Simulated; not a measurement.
trans-V(MeOH)2(acac)2 (C12H22O6V). Charge 0, multiplicity 4. Geometry PBE-D4/def2-SVP, basis def2-TZVP.

```tsv
run	HOMO (eV)	LUMO (eV)
A	-2.36	-1.90
B	-2.73	-1.78
C	-3.92	-1.05
D	-2.43	-2.03
```

Single mean-field runs in def2-TZVP are fitted with def2-universal-jkfit. Another isomer (quartet) lies 0.05 eV lower at revPBE-D4/def2-TZVP; other spin states weren't run for this one.

HOMO and LUMO are taken over both spins.

The runs used PBE, PBE0, r2SCAN, revPBE. Estimate which is which.

A revPBE (0 % exact exchange); B r2SCAN (0 % exact exchange); C PBE0 (25 % exact exchange); D PBE (0 % exact exchange). Exact exchange lowers occupied and raises empty levels; among semilocal functionals meta-GGAs tend to open the gap a little, and such runs are hard to tell apart. The gap grows from 0.41 eV (PBE) to 2.87 eV (PBE0).

Time and hardware: 4 timed runs behind this (inputs of 41 atoms) took 7.5 to 13 s of wall time each, on one NVIDIA H100 GPU, with 2 threads of AMD EPYC 7R13. The hosts and some GPUs were shared, so the times are rough. The program was a development build.
